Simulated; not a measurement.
Reactions of C₄H₉Cl₂GaO, SMILES `CC(C)(C)[O][Ga]([Cl])[Cl]`.

Calculated with an electronic-structure code (gas phase, PBE0-D4/def2-TZVP geometries, no zero-point term in ΔE). CCSD(T)/CBS adds triple-zeta CCSD(T) − MP2 to the extrapolated MP2 energy (def2 sets, frozen cores). This one scheme is used for every species. def2 core potentials past Kr. For Ga, Ge, I outer-core shells are correlated without core-valence functions, which leaves a few kJ/mol of doubt a bond. Scalar relativity is left out up to krypton. One conformer a species, not always the lowest.

```
                                                                                                   reaction  HF/CBS(def2) (kJ/mol)
                   `CC(C)(C)[O][Ga]([Cl])[Cl]` + `[F][Ge][Cl]` → gallium trichloride + `CC(C)(C)[O][Ge][F]`                    -34
                                    `CC(C)(C)[O][Ga]([Cl])[Cl]` + H₂S → `[SH][Ga]([Cl])[Cl]` + tert-butanol                    -42
                           `CC(C)(C)[O][Ga]([Cl])[Cl]` + silanol → `[SiH3][O][Ga]([Cl])[Cl]` + tert-butanol                    -31
                    `CC(C)(C)[O][Ga]([Cl])[Cl]` + `[OH][AlH2]` → `CC(C)(C)[O][AlH2]` + `[OH][Ga]([Cl])[Cl]`                     -5
                          `CC(C)(C)[O][Ga]([Cl])[Cl]` + `CS[Si]O` → `C[S][Ga]([Cl])[Cl]` + `CC(C)(C)O[Si]O`                    -85
                                    `CC(C)(C)[O][Ga]([Cl])[Cl]` + `CI` → `[Cl][Ga]([Cl])[I]` + `COC(C)(C)C`                    -39
              `CC(C)(C)[O][Ga]([Cl])[Cl]` + `O=C=[N][AlH2]` → `O=C=[N][Ga]([Cl])[Cl]` + `CC(C)(C)[O][AlH2]`                    -13
`CC(C)(C)[O][Ga]([Cl])[Cl]` + `[F][Al]1[CH2][SiH2]1` → `CC(C)(C)[O][Ga]([F])[Cl]` + `[Cl][Al]1[CH2][SiH2]1`                     46
                               `CC(C)(C)[O][Ga]([Cl])[Cl]` + `O=CO` → `CC(C)(C)OC=O` + `[OH][Ga]([Cl])[Cl]`                     -7
                             `CC(C)(C)[O][Ga]([Cl])[Cl]` + ethylene → `C=[CH][Ga]([Cl])[Cl]` + tert-butanol                     45
```

Give the CCSD(T)/CBS values in the same order. (Estimate.)

The program gave: -27, -33, -10, 7, -74, -19, -3, 51, -3, 45 kJ/mol.

Largest T1 diagnostic: 0.016, for `O=CO`.

Wall times of runs on species here (3 to 18 atoms): PBE0-D4/def2-TZVP relaxation (27 runs), 0.6 s to 2.8 min each on 2 to 4 threads, plus one NVIDIA H100 GPU for 7 of the runs; PBE0-D4/def2-TZVP vibrational analysis (19 runs), 2.9 s to 3 min each on 2 to 4 threads, plus one NVIDIA H100 GPU for one of the runs. They ran on various AMD EPYC, Arm Neoverse and Intel Xeon processors (where recorded). Some hosts and some GPUs were shared with other jobs. The program was a development build.
